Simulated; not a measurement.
Molecular dynamics of C2H4AlBClF

Input file:

```yaml
crystal:
  periodic: [false, false, false]
  atoms:
    - { symbol: C, position_ang: [-0.081935, -1.159896, 0.187175] }
    - { symbol: C, position_ang: [0.149567, 0.340773, 0.529302] }
    - { symbol: Cl, position_ang: [0.812972, 0.461349, 2.241585] }
    - { symbol: Al, position_ang: [0.485999, 0.839429, -1.327074] }
    - { symbol: B, position_ang: [-0.856341, 1.339606, -0.056128] }
    - { symbol: F, position_ang: [-1.482386, 2.351213, 0.478117] }
    - { symbol: H, position_ang: [0.825936, -1.74894, 0.341568] }
    - { symbol: H, position_ang: [-0.394593, -1.298396, -0.860653] }
    - { symbol: H, position_ang: [-0.875305, -1.599118, 0.800421] }
    - { symbol: H, position_ang: [1.499186, 0.422779, -2.331613] }
basis:
  gaussian: { orbitals: STO-3G }
hamiltonian:
  xc: { name: BHLYP }
  dispersion: d4
md:
  timestep: 2.5
  n_steps: 40
  ensemble: nve
  temperature: 300.0
  initial_velocities: maxwell_boltzmann
  seed: 688487
scf:
  lower_state_search: "off"
```

Launched with:

```bash
$ dft run input.yaml --threads 1 --pin off --max-ram 2048MiB --backend cpu --events-out ev --progress --plain --runs-dir out
```

It starts from a relaxed structure.

Output, in part (step lines, the closing report, with atoms numbered from 0):

```
md step     0: t =     0.00 fs  T =   300.0 K  F+E_penalty+E_count = -24360.63548020 eV  E_kin = 0.310224 eV  conserved = -24360.32525621 eV  (14 SCF iters)
[... lines left out ...]
Total energy: -24347.15530550 eV, -894.7414543825 hartree
Atom 0 at    -1.412442    -0.039265     0.288396 Å, force    -2.623604    -2.521829    -1.938675 eV/Å
Atom 1 at    -0.398484     0.414679     0.748398 Å, force     4.192970     2.612330     2.043904 eV/Å
Atom 2 at     0.767072     0.299380     2.233303 Å, force    -0.332986    -0.236004    -0.221729 eV/Å
Atom 3 at     0.221527     0.652174    -1.459650 Å, force     0.341435     1.641485    -3.175170 eV/Å
Atom 4 at    -0.656978     2.091963    -0.210898 Å, force     0.275963    -2.045314    -0.695010 eV/Å
Atom 5 at    -1.599159     2.616356     0.468790 Å, force     0.180949     1.308951    -0.168182 eV/Å
Atom 6 at    32.725024   -21.406738     4.400885 Å, force    -0.001877     0.001252    -0.000222 eV/Å
Atom 7 at     0.090401     0.352001    -3.195436 Å, force    -0.728911     0.416872     3.990744 eV/Å
Atom 8 at    -2.275390    -0.276192    -0.246093 Å, force    -1.476589    -0.817428    -0.317987 eV/Å
Atom 9 at     1.655835     0.516329    -1.150855 Å, force     0.172650    -0.360314     0.482328 eV/Å
Dipole moment:    -3.146329     1.822478    -0.735055 e Å
```

The steps, from the saved trajectory:

| time (fs) | T (K) | potential energy less start (eV) | conserved less start (meV/atom) |
| --- | --- | --- | --- |
| 0.0 | 300 | 0.000 | 0.00 |
| 2.5 | 233 | 0.175 | 10.55 |
| 5.0 | 199 | 0.212 | 10.80 |
| 7.5 | 178 | 0.194 | 6.73 |
| 10.0 | 94 | 0.479 | 26.68 |
| 12.5 | 139 | 0.495 | 32.84 |
| 15.0 | 201 | 0.408 | 30.59 |
| 17.5 | 130 | 0.845 | 66.94 |
| 20.0 | 408 | 1.033 | 114.47 |
| 22.5 | 380 | 1.071 | 115.35 |
| 25.0 | 311 | 0.515 | 52.58 |
| 27.5 | 298 | 0.140 | 13.75 |
| 30.0 | 189 | 0.441 | 32.55 |
| 32.5 | 317 | 0.172 | 18.91 |
| 35.0 | 321 | 0.795 | 81.64 |
| 37.5 | 636 | 1.535 | 188.22 |
| 40.0 | 356 | 1.854 | 191.17 |
| 42.5 | 1079 | 0.252 | 105.70 |
| 45.0 | 5755 | 4.755 | 1039.57 |
| 47.5 | 29165 | 8.621 | 3846.97 |
| 50.0 | 26692 | 10.509 | 3780.00 |
| 52.5 | 26650 | 10.397 | 3764.59 |
| 55.0 | 26338 | 11.008 | 3793.35 |
| 57.5 | 26345 | 11.012 | 3794.48 |
| 60.0 | 25991 | 11.382 | 3794.88 |
| 62.5 | 26013 | 11.245 | 3783.48 |
| 65.0 | 25684 | 12.464 | 3871.29 |
| 67.5 | 26714 | 12.750 | 4006.37 |
| 70.0 | 25498 | 14.011 | 4006.71 |
| 72.5 | 25511 | 13.942 | 4001.16 |
| 75.0 | 26217 | 13.176 | 3997.62 |
| 77.5 | 26774 | 12.485 | 3986.10 |
| 80.0 | 26505 | 12.881 | 3997.89 |
| 82.5 | 26097 | 13.326 | 4000.23 |
| 85.0 | 25923 | 13.440 | 3993.71 |
| 87.5 | 25737 | 13.719 | 4002.28 |
| 90.0 | 25971 | 13.445 | 3999.15 |
| 92.5 | 26613 | 12.795 | 4000.54 |
| 95.0 | 26804 | 12.433 | 3984.04 |
| 97.5 | 25907 | 13.615 | 4009.47 |
| 100.0 | 25882 | 13.480 | 3993.38 |

The run went to its last step. The conserved energy changed by up to 4000 meV per atom, so the integration failed: the time step of 2.5 fs is too long for the fastest motions that this run met, and the later frames carry no physical meaning.

Parted: C1–H7 1.09 → 40.48 Å, C1–H8 1.10 → 3.81 Å. Joined: Al4–H8 2.36 → 1.77 Å. It ends as C2H3AlBClF + H. Pairs count as bonded within 1.25 times the sum of covalent radii (0.12 Å more for H–H).

Last frame:

```xyz
10
Properties=species:S:1:pos:R:3
C -1.412 -0.039 0.288
C -0.399 0.415 0.748
Cl 0.767 0.299 2.233
Al 0.222 0.652 -1.460
B -0.657 2.092 -0.211
F -1.599 2.616 0.469
H 32.725 -21.407 4.401
H 0.090 0.352 -3.195
H -2.275 -0.276 -0.246
H 1.656 0.516 -1.151
```

Time of the run: 75 s on 1 thread of Arm Neoverse V2, on a shared host, peak memory 0.096 GiB.
